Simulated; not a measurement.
Trial structure: Cl2H4OSi2 (intended: SMILES O[Si]([SiH3])(Cl)Cl), torsions set: H6-O1-Si2-Cl4 = 60 deg, Cl4-Si2-Si3-H7 = 0 deg.

```xyz
9

O     -0.3836    -0.8665    -1.7625
Si     0.3728    -0.6347    -0.2392
Si    -0.4869     1.1695     0.7576
Cl     2.4317    -0.3652    -0.5102
Cl     0.0423    -2.3146     0.9653
H      0.0463    -1.6767    -2.1359
H      0.5841     2.1466     1.0024
H     -1.0966     0.7751     2.0360
H     -1.5100     1.7664    -0.1135
```
Charge 0, spin multiplicity 1.

Where does a relaxation with PBE0/def2-TZVP, restricted as run take it?

After 7 energy evaluations the energy has fallen by 27.34 kJ/mol and the intended bonds are there. The end point (Cs): first-order saddle, 97i cm⁻¹. The set torsions now read 58, 1°. The lowest imaginary mode moves mainly H9, H8, H7. The symmetry of the start probably held the run here.
Pushed off the saddle, the structure relaxes by a further 4.24 kJ/mol and now the bonds are those of the previous point (now against before: another conformation, H–Si–Si–O torsions 60/180° against 0/120°). The end point (Cs): minimum. The set torsions now read 58, 61°.

Final geometry:
```xyz
9

O     -0.0055    -0.6904    -1.8130
Si     0.3567    -0.7070    -0.2258
Si    -0.5188     1.2105     0.7692
Cl     2.3953    -0.7975     0.0298
Cl    -0.4090    -2.4012     0.6533
H      0.2883    -1.4177    -2.3667
H      0.0790     2.4115     0.1325
H     -0.1772     1.1804     2.2136
H     -1.9939     1.2236     0.5980
```

Bonds are judged by distance (1.2 times the sum of covalent radii, 1.32 for bridging hydrogen, 1.5 where pieces are held stiffly; atoms across a flat four-ring of two O, N, S or halogen bridges, and doubly bridged s-block atoms, are not joined).
